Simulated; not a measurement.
`[Li][O][Li]` + `O=C/C=C\O` → `[Li-]1[O]C=CC=[O+]1` + `[Li][OH]` at 500 K and 1 bar (ligand exchange at a Li–O bond).

Isolated molecules relaxed with PBE0-D4/def2-TZVP; ΔE leaves out vibrations. CCSD(T)/CBS is the MP2 limit (def2-TZVPP, def2-QZVPP) plus CCSD(T) − MP2 in def2-TZVPP, frozen cores. For Li outer-core shells are correlated without core-valence functions, which leaves a few kJ/mol of doubt a bond. One conformer a species, not always the lowest.

```json
{"species": "`[Li][O][Li]`", "CCSD(T)/CBS energy (Eh)": "-90.22019", "H − E (kJ/mol)": "35.9", "S (J/(mol·K))": "256.0"}
{"species": "`O=C/C=C\\O`", "CCSD(T)/CBS energy (Eh)": "-266.88308", "H − E (kJ/mol)": "210.8", "S (J/(mol·K))": "335.2"}
{"species": "`[Li-]1[O]C=CC=[O+]1`", "CCSD(T)/CBS energy (Eh)": "-273.87736", "H − E (kJ/mol)": "191.3", "S (J/(mol·K))": "354.3"}
{"species": "`[Li][OH]`", "CCSD(T)/CBS energy (Eh)": "-83.31445", "H − E (kJ/mol)": "54.5", "S (J/(mol·K))": "232.6"}
```

H − E and S are ideal-gas, rigid-rotor, harmonic terms from PBE0-D4/def2-TZVP, for one conformer and one mirror image of each species. 1 Eh = 2625.50 kJ/mol, R = 8.31446 J/(mol·K).

Problem. By hand: ΔE, ΔH, ΔS and ΔG.

Solution. ΔE = (-273.87736) + (-83.31445) − (-90.22019) − (-266.88308) = -0.08854 Eh = -232.5 kJ/mol. Δ(H − E) = 191.3 + 54.5 − 35.9 − 210.8 = -0.9, so ΔH = -233.4 kJ/mol. ΔS = 354.3 + 232.6 − 256.0 − 335.2 = -4.3 J/(mol·K). ΔG = -233.4 − 500 × (-4.3)/1000 = -231.2 kJ/mol.

Problem. By hand: the equilibrium constant, and the temperature at which ΔG would vanish if ΔH and ΔS stayed fixed.

Solution. log₁₀ K = −ΔG/(RT ln 10) = 24.2. ΔG = 0 at ΔH/ΔS = 54279 K, far beyond where these terms or the molecules hold.

The number of gas molecules stays the same, so ΔS is small and ΔH decides. A doubt of 5 kJ/mol in ΔE shifts log₁₀ K by 0.5 here. Other conformers and mirror images would add mixing entropy, several J/(mol·K) or more a flexible species. These are equilibria of isolated gas molecules and say nothing of rates. Largest T1 diagnostic: 0.021 (customary marks: 0.02 for closed shells, 0.045 for open ones).

Wall-clock times of runs on species here (3 to 9 atoms): PBE0-D4/def2-TZVPP single point (4 runs), 0.51 to 3.7 s each on 2 threads; CCSD(T)/def2-TZVPP single point (4 runs), 0.75 to 42 s each on 2 threads, plus one NVIDIA H100 GPU for one of the runs; PBE0-D4/def2-TZVP relaxation (4 runs), 2.3 to 27 s each on 2 threads; PBE0-D4/def2-TZVP vibrational analysis (4 runs), 2.2 s to 3.9 min each on 2 threads. The processor was AMD EPYC 7R13 (where recorded). Some hosts and some GPUs were shared, so the times are rough. The program was a development build.
